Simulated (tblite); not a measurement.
Species: C₅H₇O₂ (doublet state).
Geometry (GFN2-xTB, Å), atoms numbered from 1 in this order:
```xyz
14
C5H7O2 angstrom
C      2.6342    0.1545    0.3460
C      1.2382   -0.3003    0.6725
O      0.9339   -1.3473    1.1837
O      0.3367    0.6471    0.3054
C     -0.9717    0.5132    0.5905
C     -2.1380    0.6386   -0.2894
C     -1.8946   -0.6207    0.5432
H      3.0717   -0.5297   -0.3783
H      2.6210    1.1620   -0.0577
H      3.2421    0.1192    1.2476
H     -2.9481    1.2852    0.0150
H     -1.9964    0.6051   -1.3634
H     -1.5807   -1.5365    0.0573
H     -2.5491   -0.7907    1.3857
```

Computed with GFN2-xTB (tblite): harmonic, unscaled wavenumbers at the GFN2-xTB geometry, gas phase. Against measured fundamentals such values can be off by several per cent, at times by over 20. One conformer, not necessarily the lowest. Open shells enter through the occupations alone, without spin polarisation, and single modes of such species can be off by tens of per cent. The optimisation stopped once no atom felt more than 0.01 eV/Å.

Lowest wavenumbers of the output (negative numbers stand for imaginary wavenumbers):
```
mode    cm-1
  1     -31.9
  2      63.0
  3     117.9
  4     152.6
  5     312.0
  6     368.4
  7     399.9
  8     558.5
  9     620.2
 10     768.0
 11     796.2
 12     856.3
 13     914.9
 14     993.2
 15    1000.9
```

Task: Is this structure a minimum?

Result: Not by this Hessian. 1 mode is imaginary beyond 20i (32i cm⁻¹), so at this level the point lies at or near a first-order saddle. The curvature is small, so loose convergence or finite differences may be the whole cause.

Task: Which atoms move in the imaginary mode?

Result: 32i: H8 (hydrogen on carbon) 35 %, H10 (hydrogen on carbon) 35 %, H9 (hydrogen on carbon) 24 %. These are shares of the mass-weighted motion.

Task: What is the remedy?

Result: Step along that mode in both directions, optimise again with tighter thresholds and repeat the frequencies. The zero-point energy of this point (67.4 kcal/mol) counts the 35 real modes alone, and thermal corrections from it aren't those of a minimum.

Run time: the GFN2-xTB harmonic vibrations run behind this (14 atoms in its input) took 0.32 s (wall time) on one thread of Arm Neoverse V1, with a peak memory of 0.17 GiB. The host was shared, so the time is rough.
